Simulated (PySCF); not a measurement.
**ThSe from Hartree–Fock to correlated methods**

State: singlet, about 0.2 electrons in the 5f shell (Mulliken). Set-up: Th ANO-RCC-VDZP, Se ANO-RCC-VDZP; spin-free X2C with a Gaussian nucleus (PySCF 2.14). De refers to Th (6d2 7s2) + Se in their high-spin ground configurations, without counterpoise correction. A positive dipole means Th(−)Se(+).

```json
{"Level": "RHF", "Re (Å)": "2.525", "ωe (cm⁻¹)": "319", "De (eV)": "n/a", "μ (D)": "-5.99"}
{"Level": "RHF-MP2", "Re (Å)": "2.498", "ωe (cm⁻¹)": "315", "De (eV)": "n/a", "μ (D)": "n/a"}
{"Level": "RHF-SCS-MP2", "Re (Å)": "2.508", "ωe (cm⁻¹)": "313", "De (eV)": "n/a", "μ (D)": "n/a"}
{"Level": "RHF-CCSD", "Re (Å)": "2.511", "ωe (cm⁻¹)": "314", "De (eV)": "5.23", "μ (D)": "n/a"}
{"Level": "RHF-CCSD(T)", "Re (Å)": "2.523", "ωe (cm⁻¹)": "303", "De (eV)": "5.54", "μ (D)": "n/a"}
{"Level": "PBE", "Re (Å)": "2.518", "ωe (cm⁻¹)": "300", "De (eV)": "5.88", "μ (D)": "-4.34"}
{"Level": "revPBE", "Re (Å)": "2.525", "ωe (cm⁻¹)": "297", "De (eV)": "5.56", "μ (D)": "-4.39"}
{"Level": "BLYP", "Re (Å)": "2.547", "ωe (cm⁻¹)": "288", "De (eV)": "5.60", "μ (D)": "-4.46"}
{"Level": "r²SCAN", "Re (Å)": "2.512", "ωe (cm⁻¹)": "308", "De (eV)": "5.42", "μ (D)": "-4.63"}
{"Level": "PBE0", "Re (Å)": "2.500", "ωe (cm⁻¹)": "314", "De (eV)": "5.61", "μ (D)": "-4.77"}
{"Level": "ωB97X", "Re (Å)": "2.494", "ωe (cm⁻¹)": "323", "De (eV)": "5.59", "μ (D)": "-5.07"}
```

Task: Which functional lies closest to RHF-CCSD(T) in De, which farthest, and by how much do they differ from it?

Result: Closest is revPBE (+0.2 pm in Re, -2.0 % in ωe, +0.02 eV in De against RHF-CCSD(T) in the same basis), farthest PBE (-0.5 pm in Re, -1.0 % in ωe, +0.34 eV in De). CCSD(T) converges more slowly with the basis than the functionals do and binds too weakly in this one, so the order can change at the basis-set limit.

Task: What does the triples do here, going from RHF-CCSD to RHF-CCSD(T)?

Result: RHF-CCSD(T) less RHF-CCSD: +1.2 pm in Re, -3.5 % in ωe, +0.31 eV in De. Correlation nearly always deepens the well. The bond lengthens, as in strong covalent bonds, where excitations into antibonding orbitals dominate.

Correlated steps freeze 43 core orbitals. Correlated levels converge slowly with the basis: in double zeta they bind strong bonds too weakly, by up to about 1 eV, and carry superposition errors of some tenths. Spin–orbit coupling is left out, which matters for elements this heavy, above all for dissociation energies. Where the molecule has an RHF reference, its open-shell atoms are computed with UHF. The CCSD T1 diagnostic is raised, a sign that a single reference may not be enough here.

The whole job (state search and all levels along the bond) took about 23 min on 4 threads of Arm Neoverse V1 (shared host), peak memory 4 GiB.
